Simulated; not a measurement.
Kinetic energies: the exact non-interacting value of the Kohn-Sham orbitals and orbital-free approximations, in hartree. Species: Ce4+ [Xe]; C2+ [He] 2s2; Pd36+ [Ne]. Calculated with a radial shooting solver on a logarithmic mesh with Libxc functionals: non-relativistic Kohn-Sham, PBE, spin-polarised, spherical densities, point nucleus. Every spin shell is full or empty, so the densities are truly spherical. Functionals are evaluated on that one density, not self-consistently.

| functional | Ce4+ | C2+ | Pd36+ |
|---|---|---|---|
| exact | 8563.65 | 36.3762 | 3843.38 |
| Thomas-Fermi | 8124.8 | 32.563 | 3610.2 |
| von Weizsacker | 3393.6 | 32.987 | 2156.7 |
| TF + vW | 11518 | 65.550 | 5766.9 |
| revAPBEK | 8582.7 | 36.529 | 3889.0 |
| Pearson | 8484.1 | 34.718 | 3814.0 |
| LKT | 10113 | 55.229 | 4953.3 |
| PG1 | 9777.3 | 52.578 | 4751.7 |
| DePristo-Kress | 8549.5 | 35.728 | 3875.7 |

Run times: 3 timed runs behind this took 0.05 to 0.15 s of wall time each, on one thread (processor not recorded).
